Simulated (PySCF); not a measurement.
Intended: Se (SMILES [Se]), triplet, MN15/6-31G** (PySCF), allowing for spin polarisation of the inner shells.

The PySCF input:
```python
from pyscf import gto, scf, dft

mol = gto.Mole()
mol.atom = '''
    Se    0.000000    0.000000    0.000000
'''
mol.basis = '6-31g**'
mol.charge = 0
mol.spin = 2
mol.verbose = 4
mol.build()

mf = dft.RKS(mol)
mf.xc = 'mn15'
mf.kernel()
```

Output, abridged:

```
PySCF version 2.14.0

[INPUT] verbose = 4
[INPUT] num. atoms = 1
[INPUT] num. electrons = 34
[INPUT] charge = 0
[INPUT] spin (= nelec alpha-beta = 2S) = 2
[INPUT] symmetry False subgroup None
[INPUT] Mole.unit = angstrom
[INPUT] Symbol           X                Y                Z      unit          X                Y                Z       unit  Magmom
[INPUT]  1 Se     0.000000000000   0.000000000000   0.000000000000 AA    0.000000000000   0.000000000000   0.000000000000 Bohr   0.0

nuclear repulsion = 0
number of shells = 12
number of NR pGTOs = 95
number of NR cGTOs = 32
basis = 6-31g**
ecp = {}

******** <class 'pyscf.dft.roks.ROKS'> ********
method = ROKS
initial guess = minao
damping factor = 0
level_shift factor = 0
DIIS = <class 'pyscf.scf.diis.CDIIS'>
diis_start_cycle = 1
diis_space = 8
diis_damp = 0
SCF conv_tol = 1e-09
SCF conv_tol_grad = None
SCF max_cycles = 50
direct_scf = True
direct_scf_tol = 1e-13
num. doubly occ = 16  num. singly occ = 2
XC library pyscf.dft.libxc version 7.1.2
    S. Lehtola, C. Steigemann, M. J. T. Oliveira, and M. A. L. Marques,  SoftwareX 7, 1–5 (2018)
XC functionals = mn15
    H. S. Yu, X. He, S. L. Li, and D. G. Truhlar,  Chem. Sci. 7, 5032–5051 (2016)
    H. S. Yu, X. He, S. L. Li, and D. G. Truhlar,  Chem. Sci. 7, 5032–5051 (2016)
radial grids:
    Treutler-Ahlrichs [JCP 102, 346 (1995); DOI:10.1063/1.469408] (M4) radial grids

becke partition: Becke, JCP 88, 2547 (1988); DOI:10.1063/1.454033
pruning grids: <function nwchem_prune>
grids dens level: 3
symmetrized grids: False
atomic radii adjust function: <function treutler_atomic_radii_adjust>
small_rho_cutoff = 0
Set gradient conv threshold to 3.16228e-05
tot grids = 20424
init E= -2400.49758521049
  HOMO = -0.270047259079599  LUMO = 0.196101794495914  gap/eV = 12.68456
cycle= 1 E= -2401.51178121653  delta_E= -1.01  |g|= 0.15  |ddm|= 0.989
  HOMO = -0.248043354607516  LUMO = 0.212701703238345  gap/eV = 12.53751
cycle= 2 E= -2401.513551845  delta_E= -0.00177  |g|= 0.133  |ddm|= 0.174
  HOMO = -0.235654134680497  LUMO = 0.220755221515817  gap/eV = 12.41953
cycle= 3 E= -2401.51484935838  delta_E= -0.0013  |g|= 0.00358  |ddm|= 0.0533
  HOMO = -0.232437980707248  LUMO = 0.222621333150511  gap/eV = 12.38279
cycle= 4 E= -2401.51485543522  delta_E= -6.08e-06  |g|= 0.00156  |ddm|= 0.00995
  HOMO = -0.233237737456261  LUMO = 0.222050737350636  gap/eV = 12.38903
cycle= 5 E= -2401.5148561398  delta_E= -7.05e-07  |g|= 0.000208  |ddm|= 0.00253
  HOMO = -0.233166806753252  LUMO = 0.222091282620404  gap/eV = 12.38820
cycle= 6 E= -2401.51485615233  delta_E= -1.25e-08  |g|= 4.48e-06  |ddm|= 0.000344
  HOMO = -0.233168046064574  LUMO = 0.222089978318803  gap/eV = 12.38820
cycle= 7 E= -2401.51485615235  delta_E= -1.82e-11  |g|= 4.27e-07  |ddm|= 1.5e-05
  HOMO = -0.233168108923141  LUMO = 0.222089883589437  gap/eV = 12.38820
Extra cycle  E= -2401.51485615235  delta_E= 9.09e-13  |g|= 1.68e-07  |ddm|= 1.2e-06
converged SCF energy = -2401.51485615235
```

**Question.** Why isn't this the intended calculation, and what should change?

**Answer.** A restricted method was typed for an open shell. The run ends without an error, but with the result of another method (restricted open-shell): -2401.51486 Eh against -2401.51601 Eh for the correct input (0.72 kcal/mol). Restricted open-shell is a valid treatment of a triplet, but it gives α and β electrons the same spatial orbitals, so the paired shells cannot spin-polarise. Mend: use the unrestricted method.
```diff
-mf = dft.RKS(mol)
+mf = dft.UKS(mol)
 mf.xc = 'mn15'
```
